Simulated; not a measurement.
All-electron atom: Ar2+ in [Ne] 3s2 3p3.75 3d0.25 (fractional occupations, a model configuration).

Method: non-relativistic Kohn-Sham, SCAN, spin-polarised, spherical densities, point nucleus; open shells are filled with parallel spins first; meta-GGA in the generalised Kohn-Sham scheme; computed with a radial shooting solver on a logarithmic mesh with Libxc functionals.

Energy parts (eV):
| part | energy |
|---|---|
| total | -14307.923 |
| kinetic | 14293.400 |
| electron-nucleus | -33592.762 |
| Hartree | 5810.349 |
| exchange-correlation | -818.909 |

Orbitals (lengths in bohr, moments of r in powers of bohr):
orbital  occ.  eigenvalue (eV)     <r^2>      <r^4>      <r>
1s up       1        -3154.303  0.009993  0.0002573  0.08623
1s down     1        -3153.558  0.009989  0.0002571  0.08621
2s up       1        -331.3419    0.2037    0.07442   0.4143
2s down     1        -330.8832    0.2034    0.07380   0.4142
2p up       3        -264.5164    0.1757    0.06536   0.3761
2p down     3        -263.6543    0.1754    0.06473   0.3761
3s up       1         -53.6145     2.029      6.528    1.330
3s down     1         -49.3546     2.085      6.989    1.346
3p up       3         -37.8462     2.456      10.10    1.452
3p down  0.75         -33.7914     2.561      11.23    1.479
3d up    0.25         -15.5109     4.414      39.82    1.897

The highest occupied level is 3d up at -15.511 eV. Spin moment in Bohr magnetons: 2.5. The electron density at the nucleus is 3846 e/bohr^3. Summed over all electrons, <r^2> = 15.99 bohr^2, which gives a Langevin (diamagnetic) susceptibility term of -12.7 x 10^-6 cm^3/mol. The density falls to 0.001 e/bohr^3 at r = 3.22 bohr. The spin density at the nucleus is 0.2595 e/bohr^3 (1s -0.5175, 2s 0.3973, 3s 0.3797), a Fermi contact field of 13.6 T.

Empty levels of this run are not shown, since the potential may be unsettled where no density lies.

Timing: the run behind this took 0.15 s on one thread (processor not recorded).
